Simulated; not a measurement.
Results of a calculation; reference values are marked as such.
Task: The mean radii <r> (bohr) of the occupied orbitals of an atom or ion are listed with their occupations. Code: a radial shooting solver on a logarithmic mesh with Libxc functionals. Model: scalar-relativistic Kohn-Sham, PBE, spin-polarised, spherical densities, finite nucleus; Fermi nuclear charge, rms radius of each element as measured or else 0.836 A^(1/3) + 0.57 fm.

orbital  occ.      <r>
1s down     1  0.01200
1s up       1  0.01200
2s up       1  0.05032
2s down     1  0.05032
2p up       3  0.04811
2p down     3  0.04811
3s up       1   0.1301
3s down     1   0.1301
3p up       3   0.1364
3p down     3   0.1364
3d up       5   0.1247
3d down     5   0.1246
4s up       1   0.2794
4s down     1   0.2794
4p up       3   0.3047
4p down     3   0.3047
4d up       5   0.3149
4d down     5   0.3149
4f up       7   0.3047
4f down     7   0.3046
5s up       1   0.5671
5s down     1   0.5667
5p up       3   0.6435
5p down     3   0.6431
5d up       5   0.7436
5d down     5   0.7432
6s up       1    1.251
6s down     1    1.255
6p up       3    1.592
6p down     3    1.601
5f up       7    1.103
5f down     5    1.115

Name the element and its charge. Open shells, if any, are filled with parallel spins first.

Result: Z = 100, fermium, charge +2: Fm2+ in [Rn] 5f12. The 1s radius gives Z: for a bare nucleus <r> = (2 gamma + 1)/(2Z) with gamma = sqrt(1 - (Z/c)^2), 0.01184 bohr for Z = 100, and screening makes it slightly larger (0.01200 here). The occupations add up to 98, and the charge is Z minus that.

The calculation behind this took 0.38 s on one thread (processor not recorded).
